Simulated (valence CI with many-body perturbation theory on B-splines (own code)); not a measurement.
Results of a calculation; reference values are marked as such.
Pa LXVIII: magnetic and hyperfine properties of the levels

Method: configuration interaction combined with many-body perturbation theory (CI+MBPT): six valence electrons over a frozen Dirac-Fock core [Ar], a basis of 7 s, 7 p, 8 d, 6 f, 4 g, 1 h functions for each j, with the one-electron correlation potential Σ1 (screened to all orders), the two-electron term Σ2, the three-electron term Σ3, Breit, model QED; selected single and double excitations, second order for the rest, scaled by the run's own slope (own B-spline code, finite nucleus).

No measured spectrum was set against this ion. As an estimate, large intervals hold to a few tenths of a per cent, small ones and those within an open d or f shell to about a per cent. Core correlation moves these levels by up to 13000 cm⁻¹, and in measured spectra 5 to 20 % of such shifts remained as error; rates that hang on mixing are uncertain with them. Among the levels kept, up to 680 cm⁻¹ of a level comes from second order outside the variational space, and about a tenth of that is noise between levels of different J, which matters for small intervals. The list stops below the first excitations out of the core. Only levels of the ground parity were solved; by the run's estimate the other parity begins above the list, which can be wrong where configurations are misplaced.

A/g_I is the dipole constant over the nuclear g factor μ/I (μ in nuclear magnetons, uniformly magnetised nucleus), B/Q the quadrupole constant per barn. Both hold the static response of the core; the bare values leave it out. Large factors of s and p1/2 electrons are usually good to 5 to 10 %; those of open d and f shells near neutrality can be off by tens of per cent, and small factors of p3/2, d and f electrons come from cancelling terms and can be off by a factor of two or in sign, in half-filled shells by more. B is blank for J = 1/2, where it vanishes, and for nearly pure S terms. Energies count from the lowest level. Levels with J = 0 are left out.

Levels are named by their leading jj configuration (3d3/2^4 stands for four electrons in 3d with j = 3/2), which in mixed levels can hold well under half, so a name can repeat and another be missing. Letters in brackets count levels of one name in rising energy.

| Level | E (cm⁻¹) | g | A/g_I (MHz) | A/g_I bare | B/Q (MHz/b) | B/Q bare |
| --- | --- | --- | --- | --- | --- | --- |
| (3d3/2^4 3d5/2^2) J=4 | 0 | 1.204 | 79300 | 81100 | 139000 | 139000 |
| (3d3/2^4 3d5/2^2) J=2 | 89739 | 1.220 | 78200 | 80100 | -91100 | -91300 |
| (3d3/2^3 3d5/2^3) J=3 [a] | 1442100 | 1.298 | 49700 | 52000 | -1950 | -2210 |
| (3d3/2^3 3d5/2^3) J=4 [a] | 1442300 | 1.177 | 82300 | 83800 | 129000 | 130000 |
| (3d3/2^3 3d5/2^3) J=1 [a] | 1497900 | 1.206 | 87100 | 88900 | -50800 | -50700 |
| (3d3/2^3 3d5/2^3) J=6 | 1513200 | 1.087 | 115000 | 116000 | -152000 | -153000 |
| (3d3/2^3 3d5/2^3) J=5 | 1519000 | 1.119 | 102000 | 103000 | 76300 | 76800 |
| (3d3/2^3 3d5/2^3) J=2 [a] | 1604100 | 0.998 | 138000 | 139000 | -101000 | -102000 |
| (3d3/2^3 3d5/2^3) J=3 [b] | 1618800 | 1.062 | 122000 | 123000 | 6580 | 6150 |
| (3d3/2^3 3d5/2^3) J=4 [b] | 1769200 | 1.044 | 128000 | 129000 | -133000 | -133000 |
| (3d3/2^3 3d5/2^3) J=1 [b] | 1787100 | 1.271 | 40600 | 42600 | 103000 | 104000 |
| (3d3/2^3 3d5/2^3) J=3 [c] | 1790900 | 1.048 | 127000 | 128000 | -166000 | -167000 |
| (3d3/2^3 3d5/2^3) J=2 [b] | 1792200 | 1.108 | 106000 | 107000 | 204000 | 204000 |

Problem. Take the isotope of mass number 231, with I = 3/2, μ = 1.99 μN and Q = -1.72 b. What is the hyperfine structure of (3d3/2^4 3d5/2^2) J=4?

Solution. From the table A = 105000 MHz, B = -239000 MHz. Shifts from the centre of gravity in MHz: F = 5/2: -905000, F = 7/2: -373000, F = 9/2: 157000, F = 11/2: 570000.

The calculation behind this took 3 min of wall time on one thread of Intel Xeon at 2.3 GHz. The host was shared with other jobs.
